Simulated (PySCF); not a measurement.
Z-matrix (Å, degrees):
```
In
H 1 1.7097
N 1 2.0307 2 120.31
C 3 1.4393 1 126.24 2 -170.93
H 4 1.0987 3 111.65 1 5.13
H 4 1.1095 5 106.91 3 -122.27
H 4 1.1102 5 107.43 6 -113.89
C 3 1.4409 4 112.69 5 -175.79
H 8 1.1010 3 111.46 4 178.35
H 8 1.1097 9 107.20 3 122.80
H 8 1.1100 9 107.15 10 113.93
N 1 2.0307 2 120.27 9 173.58
C 12 1.4393 1 126.23 2 -170.89
H 13 1.0986 12 111.66 1 5.39
H 13 1.1094 14 106.90 5 -173.57
H 13 1.1102 14 107.43 15 -113.88
C 12 1.4409 13 112.69 14 -175.70
H 17 1.1010 12 111.46 13 178.32
H 17 1.1096 18 107.20 12 122.80
H 17 1.1100 18 107.15 19 113.93
```
Charge 0, multiplicity 1.

**Question.** Give the total energy, HOMO–LUMO gap, HOMO, LUMO and dipole moment at the level TPSSh-D3(BJ)/def2-TZVP // CAM-B3LYP-D3(BJ)/def2-SVP (PySCF 2.14.0).

**Answer.** 
| Item | Value |
|---|---|
| total energy | -459.9269 Ha |
| HOMO–LUMO gap | 4.02 eV |
| HOMO | -4.93 eV |
| LUMO | -0.91 eV |
| dipole moment | 0.19 D |
